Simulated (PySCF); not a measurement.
**No⁵⁹⁺: ionisation energy**

No⁵⁹⁺ [Kr] 4d7 (4F) → No⁶⁰⁺ [Kr] 4d6 (5D), as a difference of total energies. All numbers are calculated (PySCF 2.14, scalar relativity by spin-free X2C-1e, in an even-tempered Gaussian basis (18 s from 8.9 bohr⁻², ratio 2.5; 14 p from 12 bohr⁻², ratio 2.5; 8 d from 12 bohr⁻², ratio 2.5; 4 f from 53 bohr⁻², ratio 2.7; 3 g from 80 bohr⁻², ratio 2.7)). Correlated levels: outer shells: [Ar] 3d10 frozen; virtual orbitals above 40 to 60 times the deepest correlated orbital energy dropped. The calculations carry no spin-orbit coupling.

```tsv
method	ionisation energy (eV)
UHF	3912.2
B2PLYP	3913.6
PBEsol	3914.1
MP2 (outer shells)	3912.4
SCS-MP2 (outer shells)	3912.6
```

Spin-orbit coupling is strong in these open shells (close to jj coupling). The scalar numbers leave it out and a first-order estimate fails, so it can dominate the gap to the real levels.

Breit and QED terms and the two-electron picture change are absent.

For comparison: 3878 ± 7 eV (theoretical estimate listed by NIST; NIST Atomic Spectra Database, ionization energies).
